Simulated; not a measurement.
Someone proposes this structure and relaxes it. AlBH2, start arrangement: one intended bridge.

```xyz
4

Al    -0.1768     0.0000    -1.5314
B     -0.1768     0.0000     0.5186
H     -0.7518     0.0000     1.5191
H      1.1055     0.0000    -0.5064
```
Charge 0, spin multiplicity 1.

Method: frozen-core CCSD(T)/def2-TZVP, restricted.

After 11 energy evaluations the energy has fallen by 205.6 kJ/mol and the atoms rearrange to a network that is planar, 3 bonds (1 Al with 1 neighbour, 1 B with 3 neighbours), SMILES [BH2][Al]. Against the start: No longer counted as bonds: Al1–H4 (1.64 → 3.07 Å). Newly counted as bonds: B2–H4 (1.64 → 1.21 Å). The end point (C2v): minimum.

Final geometry:
Distances (Å): Al1–B2 2.236, B2–H3 1.206, B2–H4 1.206; angles (°): Al1–B2–H3 123.5, Al1–B2–H4 123.5, H3–B2–H4 113.1.

The log notes that the restricted HF determinant, a minimum among restricted ones, is lowered by spin polarisation, as is common in HF with low-lying triplets, stretched bonds or diradicals. The multiplicity was held at 1; other spin states were not compared, and one may lie lower. Bonds are judged by distance (1.2 times the sum of covalent radii, 1.32 for bridging hydrogen, 1.5 where pieces are held stiffly; atoms across a flat four-ring of two O, N, S or halogen bridges, and doubly bridged s-block atoms, are not joined).
